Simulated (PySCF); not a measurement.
## SiAt: one state, many levels of theory

State: ²Π (doublet), unpaired electrons π ↑. Set-up: Si cc-pV(D+d)Z, At cc-pVDZ-PP with ECP60; scalar-relativistic core potentials (PySCF 2.14). De refers to Si + At in their high-spin ground configurations, without counterpoise correction. The functionals are run spin-unrestricted. A positive dipole means Si(−)At(+).

```
      Level  Re (Å)  ωe (cm⁻¹)  De (eV)  μ (D)  CPU s a point (SCF and correlation, without the integrals)
        UHF   2.588        319     1.63  -1.35                                                        0.23
    UHF-MP2   2.565        332     2.59    n/a                                                        0.33
UHF-SCS-MP2   2.574        326     2.48    n/a                                                         n/a
   UHF-CCSD   2.577        325     2.42    n/a                                                         n/a
UHF-CCSD(T)   2.579        324     2.53    n/a                                                         4.8
        PBE   2.572        322     3.20  -0.17                                                        0.61
       PW91   2.572        321     3.22  -0.20                                                        0.47
     r²SCAN   2.561        328     3.02  -0.25                                                         1.6
      M06-L   2.566        324     3.15   0.16                                                        0.89
       PBE0   2.551        333     3.01  -0.40                                                        0.93
    r²SCAN0   2.548        336     2.88  -0.48                                                        0.98
```

(1) Which functional lies closest to UHF-CCSD(T) in De, which farthest, and by how much do they differ from it?

(2) What does the step from GGA to meta-GGA do here, going from PBE to r²SCAN?

(3) What does second-order correlation do here, going from UHF to UHF-MP2?

Correlated steps freeze 9 core orbitals. Correlated levels converge slowly with the basis: in double zeta they bind strong bonds too weakly, by up to about 1 eV, and carry superposition errors of some tenths. These are scalar-relativistic numbers at best; spin–orbit coupling would shift them, the dissociation energy most. The state is the lowest determinant that a PBE0 search found; another state may lie lower at other levels.

The whole job (state search and all levels along the bond) took about 2.1 min on 1 thread of Arm Neoverse V1 (shared host), peak memory 0.51 GiB.

Answers

(1) Closest is r²SCAN0 (-3.1 pm in Re, +3.7 % in ωe, +0.35 eV in De against UHF-CCSD(T) in the same basis), farthest PW91 (-0.7 pm in Re, -0.9 % in ωe, +0.69 eV in De). CCSD(T) converges more slowly with the basis than the functionals do and binds too weakly in this one, so the order can change at the basis-set limit.

(2) r²SCAN less PBE: -1.1 pm in Re, +1.9 % in ωe, -0.18 eV in De. 

(3) UHF-MP2 less UHF: -2.3 pm in Re, +4.1 % in ωe, +0.96 eV in De. Correlation nearly always deepens the well. The bond shortens, as in weak, metallic or heavy-atom bonds, where dispersion and the correlation of outer-core electrons pull the atoms together.
